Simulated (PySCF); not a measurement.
Can point charges reproduce the dipole moment of `C#C[C@@H](CF)[Si](F)(P)P`?

Coordinates (GFN2-xTB, Å) and charges (e) from the PBE0/pcSseg-1 density (PySCF):

| atom | x | y | z | Mulliken | IAO | Hirshfeld | ESP-fitted |
| --- | --- | --- | --- | --- | --- | --- | --- |
| C1 | -1.998 | 0.795 | 1.577 | -0.3734 | -0.2520 | -0.1166 | -0.5702 |
| C2 | -1.354 | 0.766 | 0.569 | +0.2901 | -0.0377 | -0.0503 | +0.2401 |
| C3 | -0.522 | 0.711 | -0.610 | -0.6023 | -0.4171 | -0.1102 | -0.5118 |
| C4 | 0.332 | 1.967 | -0.743 | +0.2286 | +0.0533 | +0.0293 | +0.2576 |
| F5 | 1.263 | 2.038 | 0.268 | -0.3365 | -0.3279 | -0.1027 | -0.2796 |
| Si6 | 0.558 | -0.901 | -0.603 | +0.8401 | +0.9863 | +0.3515 | +0.6307 |
| F7 | 1.377 | -0.745 | -2.004 | -0.4211 | -0.5410 | -0.2087 | -0.2574 |
| P8 | 2.138 | -1.226 | 0.969 | -0.1962 | -0.0965 | -0.0111 | -0.3922 |
| P9 | -0.898 | -2.587 | -0.947 | -0.2057 | -0.0986 | -0.0102 | -0.3556 |
| H10 | -2.588 | 0.839 | 2.443 | +0.0435 | +0.2033 | +0.0931 | +0.3405 |
| H11 | -1.170 | 0.668 | -1.492 | +0.1901 | +0.1844 | +0.0613 | +0.2045 |
| H12 | -0.273 | 2.877 | -0.672 | +0.1268 | +0.1508 | +0.0493 | +0.0625 |
| H13 | 0.893 | 1.953 | -1.682 | +0.1243 | +0.1490 | +0.0483 | +0.0532 |
| H14 | 1.234 | -1.194 | 2.022 | +0.0642 | +0.0066 | -0.0060 | +0.1097 |
| H15 | 2.473 | 0.105 | 1.124 | +0.0909 | +0.0263 | -0.0034 | +0.2062 |
| H16 | -1.462 | -2.485 | 0.312 | +0.0671 | +0.0064 | -0.0077 | +0.1248 |
| H17 | -0.010 | -3.568 | -0.541 | +0.0693 | +0.0045 | -0.0057 | +0.1370 |

**Question.** What dipole does each set of charges give (1 e·Å = 4.803 D), and what does the density give?

**Answer.** The full density gives (-1.64, 0.65, 1.03) D, 2.04 D in size; dipole vectors point from the negative to the positive end.

```csv
scheme,μx,μy,μz,size (D),share of the full size (%),angle to the full dipole (°)
Mulliken,-0.39,-0.57,-1.11,1.31,64,109
IAO,-2.51,-1.06,0.53,2.78,136,45
Hirshfeld,-0.74,-0.39,0.08,0.84,41,52
ESP-fitted,-1.62,0.60,0.91,1.95,96,3
```

**Question.** Which set comes closest?

**Answer.** Length of the difference vector: ESP-fitted 0.13 D, Hirshfeld 1.66 D, IAO 1.98 D, Mulliken 2.76 D. Closest: ESP-fitted. ESP charges are fitted to the potential around the molecule, whose slowest-falling term is the dipole's. The schemes that divide the density aren't constrained to reproduce the dipole.

**Question.** What is left for the Hirshfeld atoms' own dipoles?

**Answer.** The shares of the density sum to the whole, so what Σ q r misses lies in dipoles about the nuclei. The atomic dipoles sum to (-1.64, 0.65, 1.03) − (-0.74, -0.39, 0.08) = (-0.90, 1.04, 0.95) D, 1.66 D in size.

**Question.** With the origin at the mean of the coordinates, (0.000, 0.001, -0.001) Å, which are the largest single terms, by size, of the Hirshfeld dipole along the direction of the full one?

**Answer.** F7 +2.36, Si6 -1.75, H10 +1.60, C1 -1.49, C2 -0.39 D; all 17 atoms together +0.51 D. The single terms depend on the origin, their sum doesn't.

**Question.** Give the size of the full dipole in other units.

**Answer.** 2.04 D = 0.802 au = 0.424 e·Å = 6.80 × 10⁻³⁰ C·m.

One conformer (not necessarily the lowest) at the GFN2-xTB geometry, without solvent, vibrations or thermal averaging.

The values belong to the conformer `[CH:1]#[C:2][C@@H:3]([CH2:4][F:5])[Si:6]([F:7])([PH2:8])[PH2:9]`: C2–C3–C4–F5 67°, C2–C3–Si6–F7 179°, H–P8–Si6–C3 61°, H–P8–Si6–C3 -32°, H–P9–Si6–C3 -72°, H–P9–Si6–C3 -165°.

Cost: the PBE0/pcSseg-1 NMR shielding run behind this (17 atoms in its input) took 81 s on one thread of Arm Neoverse N1, with a peak memory of 1 GiB. The host was shared with other jobs, which can slow a run.
